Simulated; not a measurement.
Species: the tantalum ion Ta2+. Configuration: [Xe] 4f14 5d3.

All-electron calculation, Dirac Kohn-Sham, Wu-Cohen GGA, spin-unpolarised, spherical densities, finite nucleus; open shells are shared between the two j in proportion to 2j + 1; Fermi nuclear charge, rms radius 5.3507 fm. Program: a radial shooting solver on a logarithmic mesh with Libxc functionals.

Energy parts (hartree):
| part | energy |
|---|---|
| total | -15621.6172 |
| kinetic | 17528.2052 |
| electron-nucleus | -38916.3555 |
| Hartree | 6082.3413 |
| exchange-correlation | -315.8081 |

Orbitals (lengths in bohr, moments of r in powers of bohr; <r^-3> diverges for s and p1/2):
| orbital | occ. | eigenvalue (hartree) | <r^2> | <r> | <r^-3> | <1/r> | small-component weight |
|---|---|---|---|---|---|---|---|
| 1s1/2 | 2 | -2471.899 | 0.0004790 | 0.01867 | - | 85.38 | 7.56e-02 |
| 2s1/2 | 2 | -424.9079 | 0.007319 | 0.07835 | - | 20.74 | 1.71e-02 |
| 2p1/2 | 2 | -406.2426 | 0.005233 | 0.06487 | - | 20.71 | 1.72e-02 |
| 2p3/2 | 4 | -359.5614 | 0.006436 | 0.07271 | 15570 | 17.50 | 1.55e-02 |
| 3s1/2 | 2 | -97.76802 | 0.04788 | 0.2044 | - | 7.610 | 5.60e-03 |
| 3p1/2 | 2 | -89.44382 | 0.04398 | 0.1943 | - | 7.528 | 5.55e-03 |
| 3p3/2 | 4 | -79.39540 | 0.05061 | 0.2088 | 3502 | 6.698 | 5.08e-03 |
| 3d3/2 | 4 | -65.28702 | 0.03932 | 0.1829 | 604.2 | 6.591 | 4.97e-03 |
| 3d5/2 | 6 | -63.09813 | 0.04115 | 0.1874 | 516.3 | 6.394 | 4.84e-03 |
| 4s1/2 | 2 | -20.37973 | 0.2379 | 0.4587 | - | 3.195 | 1.84e-03 |
| 4p1/2 | 2 | -16.94403 | 0.2458 | 0.4644 | - | 3.085 | 1.75e-03 |
| 4p3/2 | 4 | -14.62842 | 0.2818 | 0.4976 | 807.2 | 2.796 | 1.57e-03 |
| 4d3/2 | 4 | -8.97120 | 0.3096 | 0.5165 | 121.4 | 2.579 | 1.38e-03 |
| 4d5/2 | 6 | -8.54583 | 0.3234 | 0.5280 | 101.6 | 2.509 | 1.33e-03 |
| 4f5/2 | 6 | -1.51775 | 0.5107 | 0.6337 | 17.78 | 2.019 | 9.13e-04 |
| 4f7/2 | 8 | -1.44487 | 0.5298 | 0.6446 | 16.93 | 1.988 | 8.92e-04 |
| 5s1/2 | 2 | -3.24704 | 1.364 | 1.101 | - | 1.222 | 3.98e-04 |
| 5p1/2 | 2 | -2.25134 | 1.686 | 1.219 | - | 1.090 | 3.23e-04 |
| 5p3/2 | 4 | -1.92884 | 1.990 | 1.324 | 110.1 | 0.9889 | 2.76e-04 |
| 5d3/2 | 1.2 | -0.68865 | 4.450 | 1.945 | 7.653 | 0.6649 | 1.26e-04 |
| 5d5/2 | 1.8 | -0.66272 | 4.723 | 2.004 | 6.228 | 0.6437 | 1.19e-04 |
| 6s1/2 | 0 | -0.67346 | 9.304 | 2.880 | - | 0.4420 | 6.33e-05 |
| 6p1/2 | 0 | -0.48066 | 13.47 | 3.462 | - | 0.3652 | 4.43e-05 |
| 6p3/2 | 0 | -0.44428 | 15.42 | 3.707 | 12.76 | 0.3398 | 3.95e-05 |

The highest occupied level is 5d5/2 at -18.034 eV. The configuration is held as typed, so some empty levels lie below it. The density falls to 0.001 e/bohr^3 at r = 3.75 bohr.

Run time: the run behind this took 0.25 s (wall time) on one thread (processor not recorded).
